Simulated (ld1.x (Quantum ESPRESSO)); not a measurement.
## Building the PAW potential for W (LDA (PZ), non-relativistic).

ld1.x (Quantum ESPRESSO) 7.5 was run on this input:

```
&input
   title='W', zed=74., rel=0, dft='PZ', iswitch=3,
   config='[Xe] 4f14 5d4 6s1.5 6p0.5',
   nld=3, rlderiv=3.65, eminld=-2.0, emaxld=5.0, deld=0.02
 /
 &inputp
   pseudotype=3, lpaw=.true., tm=.true., lloc=-1, rcloc=2.85,
   nlcc=.true., new_core_ps=.true.,
   which_augfun='BESSEL', rmatch_augfun=1.80,
   file_pseudopw='W.UPF', file_wfcaegen='ae.wfc', file_wfcncgen='nc.wfc', file_beta='beta', file_chi='chi', file_wfcusgen='us.wfc'
 /
6
6S  1  0   1.50   0.00  2.60  3.35  0.0
6S  1  0   0.00   0.95  2.60  3.35  0.0
6P  2  1   0.50   0.00  3.00  3.20  0.0
6P  2  1   0.00   0.35  3.00  3.20  0.0
5D  3  2   4.00   0.00  1.95  2.25  0.0
5D  3  2   0.00  -0.05  1.95  2.25  0.0
 &test
   configts(1)='5d4 6s1.5 6p0.5'
 /
```

Command:

```bash
ld1.x < W.in > W.out
```

The program printed (shortened: banner, matrices, multipoles, cross overlaps and the repeated all-electron block are left out):

```
Program LD1 v.7.5
     --------------------------- All-electron run ----------------------------

     W

     atomic number is 74.00
     dft =PZ   lsd =0 sic =0 latt =0  beta=0.20 tr2=1.0E-14
     Exchange-correlation= PZ
                           (   1   1   0   0   0   0   0)
     mesh =1273 r(mesh) =  99.08072 a.u. xmin = -7.00 dx = 0.01250
     1 Ry =  13.60569312 eV

     n l     nl                  e(Ry)          e(Ha)          e(eV)
     1 0     1S 1( 2.00)     -4682.1363     -2341.0682    -63703.7097
     2 0     2S 1( 2.00)      -769.7617      -384.8808    -10473.1411
     2 1     2P 1( 6.00)      -738.0774      -369.0387    -10042.0544
     3 0     3S 1( 2.00)      -175.7845       -87.8922     -2391.6699
     3 1     3P 1( 6.00)      -161.0531       -80.5266     -2191.2397
     4 0     4S 1( 2.00)       -35.1901       -17.5951      -478.7863
     4 1     4P 1( 6.00)       -29.0387       -14.5194      -395.0921
     3 2     3D 1(10.00)      -133.4986       -66.7493     -1816.3403
     5 0     5S 1( 2.00)        -4.8398        -2.4199       -65.8491
     5 1     5P 1( 6.00)        -3.0566        -1.5283       -41.5877
     4 2     4D 1(10.00)       -17.8079        -8.9039      -242.2882
     4 3     4F 1(14.00)        -3.1500        -1.5750       -42.8577
     5 2     5D 1( 4.00)        -0.4854        -0.2427        -6.6038
     6 0     6S 1( 1.50)        -0.3941        -0.1971        -5.3622
     6 1     6P 1( 0.50)        -0.1429        -0.0714        -1.9441

     final scf error:  4.0E-15 reached in  27 iterations

     Etot =  -30566.722651 Ry,  -15283.361325 Ha, -415881.448162 eV

     Ekin =   30555.631944 Ry,   15277.815972 Ha,  415730.551407 eV
     Encl =  -72804.441021 Ry,  -36402.220510 Ha, -990554.882518 eV
     Eh   =   12279.673464 Ry,    6139.836732 Ha,  167073.468800 eV
     Exc  =    -597.587038 Ry,    -298.793519 Ha,   -8130.585851 eV

     normalization and overlap integrals

     s(1S/1S) =  1.000000  <r> =   0.0205  <r2> =    0.0006  r(max) =   0.0135
     s(2S/2S) =  1.000000  <r> =   0.0865  <r2> =    0.0088  r(max) =   0.0740
     s(2P/2P) =  1.000000  <r> =   0.0732  <r2> =    0.0065  r(max) =   0.0576
     s(3S/3S) =  1.000000  <r> =   0.2199  <r2> =    0.0551  r(max) =   0.2036
     s(3P/3P) =  1.000000  <r> =   0.2099  <r2> =    0.0509  r(max) =   0.1913
     s(4S/4S) =  1.000000  <r> =   0.4904  <r2> =    0.2711  r(max) =   0.4588
     s(4P/4P) =  1.000000  <r> =   0.4974  <r2> =    0.2811  r(max) =   0.4588
     s(3D/3D) =  1.000000  <r> =   0.1840  <r2> =    0.0396  r(max) =   0.1508
     s(5S/5S) =  1.000000  <r> =   1.1688  <r2> =    1.5356  r(max) =   1.0470
     s(5P/5P) =  1.000000  <r> =   1.2952  <r2> =    1.9033  r(max) =   1.1286
     s(4D/4D) =  1.000000  <r> =   0.5139  <r2> =    0.3058  r(max) =   0.4531
     s(4F/4F) =  1.000000  <r> =   0.5889  <r2> =    0.4318  r(max) =   0.4204
     s(5D/5D) =  1.000000  <r> =   1.9612  <r2> =    4.6443  r(max) =   1.4673
     s(6S/6S) =  1.000000  <r> =   3.4625  <r2> =   13.6735  r(max) =   2.9181
     s(6P/6P) =  1.000000  <r> =   4.7250  <r2> =   25.9578  r(max) =   3.7941

     ------------------------ End of All-electron run ------------------------

     --------------------- Generating PAW atomic setup --------------------

      Generating local potential from pseudized AE potential:
      Matching radius rcloc =   2.8500

      Local pseudo, rcloc= 2.846 Estimated cut-off energy=     3.04 Ry

      Computing core charge for nlcc:

       r > 1.62 : true rho core
      Core charge pseudized with two Bessel functions
      Integrated core pseudo-charge :  14.86
      Wfc-us  6S rcutus= 3.390  Estimated cut-off energy=     4.08 Ry
      Wfc-us  6S rcutus= 3.390  Estimated cut-off energy=     7.62 Ry
      Wfc-us  6P rcutus= 3.225  Estimated cut-off energy=     6.96 Ry
      Wfc-us  6P rcutus= 3.225  Estimated cut-off energy=     7.67 Ry
      Wfc-us  5D rcutus= 2.273  Estimated cut-off energy=    22.45 Ry
      Wfc-us  5D rcutus= 2.273  Estimated cut-off energy=    24.75 Ry

     Required augmentation: BESSEL   radius:    1.800000
     Suggested rho cutoff for augmentation:  30.15 Ry

     Estimated PAW energy = -606.482015 Ryd

     ------------------- End of pseudopotential generation -------------------

     Computing logarithmic derivative in   3.63171
     Computing logarithmic derivative in   3.63171
     Computing the partial wave expansion
     R is outside the sphere for l=    0 j= 0.00
     R is outside the sphere for l=    0 j= 0.00
     R is outside the sphere for l=    1 j= 0.00
     R is outside the sphere for l=    1 j= 0.00
     R is outside the sphere for l=    2 j= 0.00
     R is outside the sphere for l=    2 j= 0.00

     ---------------------- Testing the pseudopotential ----------------------

     W

     atomic number is 74.00   valence charge is  6.00
     dft = SLA  PZ   NOGX NOGC   lsd =0 sic =0 latt =0  beta=0.20 tr2=1.0E-14
     mesh =1273 r(mesh) =  99.08072 xmin = -7.00 dx = 0.01250

     n l     nl             e AE (Ry)        e PS (Ry)    De AE-PS (Ry)
     3 2     5D   1( 4.00)       -0.48537       -0.48537       -0.00000
     1 0     6S   1( 1.50)       -0.39411       -0.39411        0.00000
     2 1     6P   1( 0.50)       -0.14289       -0.14289       -0.00000

     eps = 1.9E-15  iter =  3

     Etot =  -30566.722651 Ry,  -15283.361325 Ha, -415881.448162 eV
     Etotps =  -606.482014 Ry,    -303.241007 Ha,   -8251.608168 eV

     Ekin =      45.737676 Ry,      22.868838 Ha,     622.292786 eV
     Encl =     -67.750736 Ry,     -33.875368 Ha,    -921.795717 eV
     Ehrt =      13.118083 Ry,       6.559042 Ha,     178.480613 eV
     Ecxc =    -597.587038 Ry,    -298.793519 Ha,   -8130.585850 eV
     (Ecc =     -23.638407 Ry,     -11.819204 Ha,    -321.616915 eV)

     ---------------------- End of pseudopotential test ----------------------
```

Generation and configuration tests took about 2.1 s on one core of a shared server CPU.

Transferability test of the new file with ld1.x, input:

```
&input
   title='W', zed=74., rel=0, dft='PZ', iswitch=2,
   config='[Xe] 4f14 5d4 6s1.5 6p0.5'
 /
 &test
   file_pseudo='W.UPF', nconf=10,
   configts(1)='5d4 6s1.5 6p0.5',
   configts(2)='5d4 6s2 6p0',
   configts(3)='5d4 6s1 6p0',
   configts(4)='5d4 6s0 6p0',
   configts(5)='5d4 6s1 6p1',
   configts(6)='5d2 6s0 6p0',
   configts(7)='5d4.5 6s1.5 6p0',
   configts(8)='5d4 6s0 6p2',
   configts(9)='5d4 6s1.5 6p0.5', lsdts(9)=1,
   configts(10)='5d4 6s2 6p0', lsdts(10)=1
 /
```

```bash
ld1.x < W.test.in > W.test.out
```

Pseudopotential blocks of its output, shortened (energy terms left out):

```
     ---------------------- Testing the pseudopotential ----------------------

     n l     nl             e AE (Ry)        e PS (Ry)    De AE-PS (Ry)
     3 2     5D   1( 4.00)       -0.48537       -0.48537       -0.00000
     1 0     6S   1( 1.50)       -0.39411       -0.39411        0.00000
     2 1     6P   1( 0.50)       -0.14289       -0.14289       -0.00000

     eps = 1.9E-15  iter =  3

     Etot =  -30566.722651 Ry,  -15283.361325 Ha, -415881.448162 eV
     Etotps =  -606.482014 Ry,    -303.241007 Ha,   -8251.608168 eV

     ---------------------- End of pseudopotential test ----------------------

          ---------------------- Testing the pseudopotential ----------------------

     n l     nl             e AE (Ry)        e PS (Ry)    De AE-PS (Ry)
     3 2     5D   1( 4.00)       -0.44110       -0.44027       -0.00083
     1 0     6S   1( 2.00)       -0.36344       -0.36377        0.00034
     2 1     6P   1( 0.00)       -0.11783       -0.11784        0.00001

     eps = 6.0E-15  iter =  9

     Etot =  -30566.846780 Ry,  -15283.423390 Ha, -415883.137022 eV
     Etotps =  -606.606209 Ry,    -303.303105 Ha,   -8253.297932 eV
     dEtot_ae =      -0.124129 Ry
     dEtot_ps =      -0.124195 Ry,   Delta E=       0.000066 Ry

     ---------------------- End of pseudopotential test ----------------------

          ---------------------- Testing the pseudopotential ----------------------

     n l     nl             e AE (Ry)        e PS (Ry)    De AE-PS (Ry)
     3 2     5D   1( 4.00)       -0.95391       -0.95473        0.00082
     1 0     6S   1( 1.00)       -0.80681       -0.80651       -0.00029
     2 1     6P   1( 0.00)       -0.50401       -0.50393       -0.00007

     eps = 7.2E-15  iter = 11

     Etot =  -30566.265906 Ry,  -15283.132953 Ha, -415875.233839 eV
     Etotps =  -606.025357 Ry,    -303.012678 Ha,   -8245.395029 eV
     dEtot_ae =       0.456744 Ry
     dEtot_ps =       0.456657 Ry,   Delta E=       0.000087 Ry

     ---------------------- End of pseudopotential test ----------------------

          ---------------------- Testing the pseudopotential ----------------------

     n l     nl             e AE (Ry)        e PS (Ry)    De AE-PS (Ry)
     3 2     5D   1( 4.00)       -1.52953       -1.53330        0.00377
     1 0     6S   1( 0.00)       -1.28550       -1.28675        0.00125
     2 1     6P   1( 0.00)       -0.92770       -0.92805        0.00035

     eps = 8.1E-16  iter =  7

     Etot =  -30565.221072 Ry,  -15282.610536 Ha, -415861.018136 eV
     Etotps =  -604.980405 Ry,    -302.490202 Ha,   -8231.177733 eV
     dEtot_ae =       1.501579 Ry
     dEtot_ps =       1.501609 Ry,   Delta E=      -0.000030 Ry

     ---------------------- End of pseudopotential test ----------------------

          ---------------------- Testing the pseudopotential ----------------------

     n l     nl             e AE (Ry)        e PS (Ry)    De AE-PS (Ry)
     3 2     5D   1( 4.00)       -0.52697       -0.52759        0.00061
     1 0     6S   1( 1.00)       -0.42216       -0.42199       -0.00017
     2 1     6P   1( 1.00)       -0.16450       -0.16446       -0.00004

     eps = 8.4E-15  iter = 11

     Etot =  -30566.595435 Ry,  -15283.297717 Ha, -415879.717302 eV
     Etotps =  -606.354829 Ry,    -303.177414 Ha,   -8249.877720 eV
     dEtot_ae =       0.127216 Ry
     dEtot_ps =       0.127186 Ry,   Delta E=       0.000030 Ry

     ---------------------- End of pseudopotential test ----------------------

          ---------------------- Testing the pseudopotential ----------------------

     n l     nl             e AE (Ry)        e PS (Ry)    De AE-PS (Ry)
     3 2     5D   1( 2.00)       -3.29859       -3.37593        0.07735  !
     1 0     6S   1( 0.00)       -2.60835       -2.65213        0.04378  !
     2 1     6P   1( 0.00)       -2.11787       -2.14833        0.03046  !

     eps = 2.5E-15  iter =  5

     Etot =  -30560.448208 Ry,  -15280.224104 Ha, -415796.080017 eV
     Etotps =  -600.140041 Ry,    -300.070021 Ha,   -8165.321234 eV
     dEtot_ae =       6.274443 Ry
     dEtot_ps =       6.341973 Ry,   Delta E=      -0.067530 Ry

     ---------------------- End of pseudopotential test ----------------------

          ---------------------- Testing the pseudopotential ----------------------

     n l     nl             e AE (Ry)        e PS (Ry)    De AE-PS (Ry)
     3 2     5D   1( 4.50)       -0.37160       -0.36959       -0.00201
     1 0     6S   1( 1.50)       -0.33493       -0.33473       -0.00020
     2 1     6P   1( 0.00)       -0.10247       -0.10273        0.00026

     eps = 8.8E-16  iter = 11

     Etot =  -30566.875182 Ry,  -15283.437591 Ha, -415883.523450 eV
     Etotps =  -606.633935 Ry,    -303.316967 Ha,   -8253.675153 eV
     dEtot_ae =      -0.152531 Ry
     dEtot_ps =      -0.151921 Ry,   Delta E=      -0.000610 Ry

     ---------------------- End of pseudopotential test ----------------------

          ---------------------- Testing the pseudopotential ----------------------

     n l     nl             e AE (Ry)        e PS (Ry)    De AE-PS (Ry)
     3 2     5D   1( 4.00)       -0.60337       -0.60480        0.00144
     1 0     6S   1( 0.00)       -0.47194       -0.47208        0.00015
     2 1     6P   1( 2.00)       -0.20174       -0.20170       -0.00004

     eps = 5.6E-15  iter =  9

     Etot =  -30566.331424 Ry,  -15283.165712 Ha, -415876.125245 eV
     Etotps =  -606.090880 Ry,    -303.045440 Ha,   -8246.286515 eV
     dEtot_ae =       0.391227 Ry
     dEtot_ps =       0.391134 Ry,   Delta E=       0.000093 Ry

     ---------------------- End of pseudopotential test ----------------------
```

The test run then stopped with an error in new_paw_hamiltonian: “negative rho”.
